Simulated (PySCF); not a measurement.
Spectra and structures to be paired. Method: TDDFT CAM-B3LYP/def2-SVPD, vertical, gas phase, core orbitals frozen in the response in PySCF 2.14.0, density-fitted response routines. Geometries: PBE0-D3(BJ)/def2-SVP; one conformer of each isolated species. Triplets are in the Tamm–Dancoff approximation.

A. `FC(F)(F)COC(C)C`
B. `N#[C][Cu]<-[PH3]`
C. `C[S][AlH2-][S+](C)C`
D. `C([C@@H]1OB(O)OCC1)C`
E. `C1C[SiH2]CCO1`

Lowest singlet levels (six at most, fewer where fewer were computed) with oscillator strengths:

1. 221 nm (f 0.003); 210 nm (f 0.038); 205 nm (f 0.015); 200 nm (f 0.027); 187 nm (f 0.014); 186 nm (f 0.002); T1 5.16 eV
2. 161 nm (f 0.002); 159 nm (f 0.014); 154 nm (f 0.002); 146 nm (f 0.026); 145 nm (f 0.022); 143 nm (f 0.003); T1 7.54 eV
3. 234 nm (f 0.096 summed over 2 states); 225 nm (f 0.000); 223 nm (f 0.000 summed over 2 states); 217 nm (f 0.000 summed over 2 states); 208 nm (f 0.050 summed over 2 states); 206 nm (f 0.143); T1 4.82 eV
4. 175 nm (f 0.013); 160 nm (f 0.000); 158 nm (f 0.009); 155 nm (f 0.015); 153 nm (f 0.019); 151 nm (f 0.020); T1 6.89 eV
5. 161 nm (f 0.007); 145 nm (f 0.024); 144 nm (f 0.017); 140 nm (f 0.001); 139 nm (f 0.003); 138 nm (f 0.006); T1 7.54 eV

Problem. Match each spectrum to its molecule.

Solution. 1 = C, 2 = D, 3 = B, 4 = E, 5 = A.
- A: S1 at 7.70 eV, HOMO→LUMO (87%); Löwdin shares by element: HOMO oxygen 54%, carbon 23% or more (atoms not listed hold the other 24%); LUMO carbon 32% or more, hydrogen 9% or more (atoms not listed hold the other 59%); HOMO -9.48 and LUMO 1.20 eV.
- B: S1 at 5.30 eV, HOMO→LUMO/LUMO+1 (≥80%), HOMO-3→LUMO/LUMO+1 (≥9%); for S1 the Löwdin share of copper is 58% in HOMO and 35% in LUMO; HOMO -9.24 and LUMO -0.42 eV; point group C3v, 5 of its 10 listed states under f = 0.0005.
- C: S1 at 5.60 eV, HOMO→LUMO+4 (26%), HOMO→LUMO+2 (24%), HOMO→LUMO+1 (17%); Löwdin shares by element: HOMO sulfur 70% or more, carbon 11% or more, aluminium 5%; LUMO sulfur 33% or more, carbon 12% or more, aluminium 11%, hydrogen 10% or more (atoms not listed hold the other 34%); HOMO -7.68 and LUMO 0.74 eV.
- D: S1 at 7.69 eV, HOMO→LUMO (38%), HOMO-2→LUMO (32%), HOMO-1→LUMO (18%); Löwdin shares by element: HOMO oxygen 54% or more, carbon 13% or more, hydrogen 8% or more (atoms not listed hold the other 26%); LUMO boron 44%, oxygen 18% or more, hydrogen 7% or more (atoms not listed hold the other 30%); HOMO -9.72 and LUMO 0.82 eV.
- E: S1 at 7.08 eV, HOMO→LUMO (88%); Löwdin shares by element: HOMO oxygen 50%, carbon 26% or more (atoms not listed hold the other 24%); LUMO carbon 26% or more, silicon 21% (atoms not listed hold the other 53%); HOMO -8.86 and LUMO 1.17 eV.
A and D have S1 within 0.01 eV of each other; their strongest listed levels stand at 8.56 eV (f 0.024) and 8.47 eV (f 0.026).

A slash joins orbitals within 0.01 eV of each other, whose weights are summed (≥ marks a lower bound).

Run times: 5 timed runs behind this (TDDFT CAM-B3LYP/def2-SVPD; inputs of 7 to 20 atoms) took 55 s to 20 min of wall time each (median 3.5 min), on one thread of Arm Neoverse N1 or Intel Xeon at 2.7 GHz (where recorded). Some hosts were shared, so the times are rough.
